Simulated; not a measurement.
The numbers below are computed, except where a source is named.
All-electron atom: Fm91+ in [He] 2s2 2p5 (the NIST ground configuration). Level of theory: non-relativistic Kohn-Sham, TPSS, spin-polarised, spherical densities, point nucleus; open shells are filled with parallel spins first (spin-orbit coupling, left out, can overturn this in heavy ions); meta-GGA in the generalised Kohn-Sham scheme; relativity is left out, which matters for an element this heavy (a radial shooting solver on a logarithmic mesh with Libxc functionals).

Unscreened Slater integrals over Kohn-Sham orbitals (cm^-1). They are taken over the spin-up orbitals.

\begin{tabular}{lr}
integral & value \\ \hline
F0(2p,2p) & 3833300 \\
F2(2p,2p) & 1847400 \\
F0(2p,2s) & 3441000 \\
G1(2p,2s) & 1893000 \\
F0(2p,1s) & 5147400 \\
G1(2p,1s) & 1038800 \\
F0(2s,2s) & 3201900 \\
F0(2s,1s) & 4472600 \\
G0(2s,1s) & 455860 \\
F0(1s,1s) & 1.3638e+07 \\
\end{tabular}

Derived for the open shells (J is the average intra-shell exchange parameter used in DFT+U). 2p: J = F2/5 = 369500 cm^-1.

Time and hardware: the calculation behind this took 0.05 s of wall time on one thread (processor not recorded).
